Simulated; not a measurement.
`CCO[SiH2]OC` + `O[SiH](O)F` → `CO[SiH2]O[SiH](O)F` + `CCO`  (ligand exchange at the Si–O bond)

Program: an electronic-structure code. Geometries: PBE0-D4/def2-TZVP. ΔE: electronic, gas phase. CBS: MP2 limit from def2 TZ/QZ plus the TZ coupled-cluster correction, frozen cores. This one scheme is used for every species. Functionals use def2-TZVPP. Each species was taken in one conformer, which may not be the lowest.

(1) Is it downhill or uphill in electronic energy at CCSD(T)/CBS, and by how much? (An estimate is asked.)

(2) What do these levels give: r2SCAN-D4, PBE, r2SCAN, SCS-MP2/def2-TZVPP, CCSD(T)/def2-TZVPP, HF/CBS(def2)? (Estimate.)

Largest T1 diagnostic among the species: 0.012.

Results:

(1) The calculation gave: Downhill: ΔE = -18.8 kJ/mol.

(2) The calculation gave: r2SCAN-D4 -17.8, PBE -13.5, r2SCAN -17.4, SCS-MP2/def2-TZVPP -16.9, CCSD(T)/def2-TZVPP -18.2, HF/CBS(def2) -19.9 kJ/mol.

The D4 term adds −3.1 kJ/mol with B3LYP and −1.6 kJ/mol with PBE0; it sums over pairs of atoms, weighted by their polarisabilities, and B3LYP, whose exchange is more repulsive, gets the larger term.

B3LYP here is the variant with VWN-RPA as its local correlation; programs differ in this.

Wall-clock times of runs on species here: PBE0-D4/def2-TZVP vibrational analysis (3 runs), 54 to 77 s each. They ran on 2 to 3 threads (processor not recorded), plus one NVIDIA H100 GPU for one of the runs. Some shared GPUs; development build.
